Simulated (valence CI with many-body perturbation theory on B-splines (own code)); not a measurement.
Results of a calculation; reference values are marked as such.
## Sensitivity of CI+MBPT for Rg LXI

Level of theory: configuration interaction combined with many-body perturbation theory (CI+MBPT): five valence electrons over a frozen Dirac-Fock core [Kr] 4d10, a basis of 5 s, 5 p, 5 d, 5 f, 2 g functions for each j, with the one-electron correlation potential Σ1, the two-electron term Σ2, the three-electron term Σ3, Breit, model QED; selected CI, second order for the rest (own B-spline code, finite nucleus).

The last digits are not significant, and no measured levels were compared; by estimate large intervals hold to a few tenths of a per cent, small ones and those within an open d or f shell to about a per cent. Only levels of the ground parity were solved; by the run's estimate the other parity begins above the list, which can be wrong where configurations are misplaced. The start configuration was taken from a lighter ion of the sequence.

The reference run has the lowest level (4f5/2^5) J=5/2 and an ionisation energy of 3826.80 eV. Its largest variational space holds 9998 state functions.

Levels are named by their leading jj configuration (3d3/2^4 stands for four electrons in 3d with j = 3/2), which in mixed levels can hold well under half, so a name can repeat and another be missing. Letters in brackets count levels of one name in rising energy.

Changed runs:
A. scale of Σ1 1 → 0; scale of Σ2 1 → 0; three-electron term on → off
B. selection threshold (hartree) 2e-08 → 2e-07
C. Breit term on → off; scale of Σ1 1 → 1.1
D. Davidson tolerance 2e-05 → 0.03 (bad on purpose)

Excitation energies of the reference run in cm⁻¹, and shifts in cm⁻¹:

```tsv
Level	Reference	A	B	C	D
(4f5/2^4 4f7/2) J=7/2 [a]	288990	-7093	0	+9788	0
(4f5/2^4 4f7/2) J=5/2 [a]	302984	-6191	0	+8745	0
(4f5/2^4 4f7/2) J=3/2 [a]	311801	-6476	-0.1	+8520	0
(4f5/2^4 4f7/2) J=1/2	333100	-5866	-0.3	+9438	0
(4f5/2^4 4f7/2) J=15/2	336686	-6313	-0.3	+22282	0
(4f5/2^4 4f7/2) J=9/2 [a]	350703	-5812	0	+14415	0
(4f5/2^4 4f7/2) J=11/2 [a]	363797	-5268	0	+16324	0
(4f5/2^4 4f7/2) J=13/2	370333	-4615	-0.2	+19557	0
(4f5/2^4 4f7/2) J=7/2 [b]	392815	-4139	0	+12709	+0.4
(4f5/2^4 4f7/2) J=9/2 [b]	419022	-2563	0	+14074	+0.4
(4f5/2^4 4f7/2) J=5/2 [b]	437209	-2137	0	+9564	0
(4f5/2^4 4f7/2) J=11/2 [b]	452185	-2073	0	+15473	+0.4
Ionisation energy (eV)	3826.80	-19.42	0	+3.16	0
```

Time and hardware: 5 timed runs behind this needed 2.1 to 3.2 min of wall time each (median 2.2 min), on one thread of Arm Neoverse N1. The hosts were shared with other jobs, which can slow a run.
